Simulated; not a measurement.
Species: Bh IV. Configuration: [Rn] 5f14 6d4.

Calculated with a radial shooting solver on a logarithmic mesh with Libxc functionals: Dirac Kohn-Sham, PBEsol, spin-unpolarised, spherical densities, finite nucleus; open shells are shared between the two j in proportion to 2j + 1; Fermi nuclear charge, rms radius 5.97 fm (estimated from 0.836 A^(1/3) + 0.57 fm).

Energy parts (hartree):
part                        energy
total                  -41781.1472
kinetic                 56836.8432
electron-nucleus      -113019.9660
Hartree                 15032.2141
exchange-correlation     -630.2385

Orbitals (lengths in bohr, moments of r in powers of bohr; r(max) is where P^2 peaks):
orbital	occ.	eigenvalue (hartree)	r(max)	<1/r>
1s1/2	2	-6218.880	0.005948	166.1
2s1/2	2	-1236.692	0.03780	43.77
2p1/2	2	-1202.251	0.02539	44.10
2p3/2	4	-894.0675	0.03652	27.21
3s1/2	2	-327.5355	0.1081	15.53
3p1/2	2	-310.9554	0.09877	15.52
3p3/2	4	-237.2355	0.1205	11.02
3d3/2	4	-211.1924	0.09141	10.92
3d5/2	6	-197.8805	0.09685	10.19
4s1/2	2	-91.59072	0.2394	6.636
4p1/2	2	-83.62186	0.2338	6.548
4p3/2	4	-63.01204	0.2740	5.013
4d3/2	4	-50.53228	0.2601	4.845
4d5/2	6	-47.04679	0.2708	4.584
4f5/2	6	-30.61769	0.2229	4.362
4f7/2	8	-29.61285	0.2275	4.265
5s1/2	2	-23.23624	0.4804	3.050
5p1/2	2	-19.77842	0.4866	2.943
5p3/2	4	-14.10140	0.5641	2.346
5d3/2	4	-9.05354	0.5883	2.135
5d5/2	6	-8.23130	0.6112	2.027
5f5/2	6	-2.44883	0.6806	1.597
5f7/2	8	-2.29827	0.6947	1.553
6s1/2	2	-4.60985	0.9780	1.308
6p1/2	2	-3.46544	1.039	1.191
6p3/2	4	-2.43623	1.244	0.9378
6d3/2	1.6	-1.18207	1.554	0.6911
6d5/2	2.4	-1.10282	1.640	0.6508

The highest occupied level is 6d5/2 at -30.009 eV. The electron density at the nucleus is 2.241e+07 e/bohr^3. Summed over all electrons, <r^2> = 52.61 bohr^2, which gives a Langevin (diamagnetic) susceptibility term of -41.7 x 10^-6 cm^3/mol. The density falls to 0.001 e/bohr^3 at r = 3.66 bohr. For comparison, the ionisation energy in NIST's Atomic Spectra Database is 37.3 eV (semi-empirical). In exact Kohn-Sham theory the highest level is minus the ionisation energy, but local and semilocal functionals leave it too shallow, through self-interaction and a potential that decays too fast; potentials with the right tail come closer.

Beside tabulated values, note that spin-unpolarised runs miss the spin-polarisation part of the exchange energy of open shells.

The run behind this took 0.21 s (wall time) on one thread (processor not recorded).
